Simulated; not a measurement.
```yaml
crystal:
  periodic: [false, false, false]
  atoms:
    - {symbol: Sn, position_ang: [0.949075, 1.824334, -1.476182]}
    - {symbol: Sn, position_ang: [-0.511136, -2.005400, -0.715922]}
    - {symbol: Sn, position_ang: [-0.118676, 1.069021, 2.639321]}
    - {symbol: Br, position_ang: [3.342216, 2.653888, -1.869081]}
    - {symbol: Br, position_ang: [0.185059, -1.395782, -3.080745]}
    - {symbol: Br, position_ang: [0.582166, -3.775465, 0.690269]}
    - {symbol: Br, position_ang: [-2.648277, -3.222124, -1.313745]}
    - {symbol: Br, position_ang: [1.758481, -0.424737, 0.042088]}
    - {symbol: Br, position_ang: [0.567508, 3.198340, 1.004573]}
    - {symbol: Br, position_ang: [-2.254400, 2.190703, 3.537323]}
    - {symbol: Br, position_ang: [-1.852026, -0.112758, 0.542101]}
basis:
  gaussian: {orbitals: def2-SVP}
magnetization: {spin_polarized: true, initial_magnetization: 2}
hamiltonian: {xc: pbe0, dispersion: d4}
scf: {omitted_lower_state_checks: [starts]}
output: {orbitals: {seedname: orbitals}}
```

```sh
$ dft run in.yaml --threads 4 --pin off --events-out ev --progress --plain --max-ram 6963MiB
```

**Question.** Does this run fit into the memory that it is given?

**Answer.** No. It has 334 basis functions, and the program plans for 10 GiB where 7 GiB are given.

Time and hardware: the PBE0-D4/def2-SVP single point behind this (11 atoms in its input) lasted 9 s of wall time on 4 threads of Arm Neoverse N1. The host was shared with other jobs. The program was a development build.
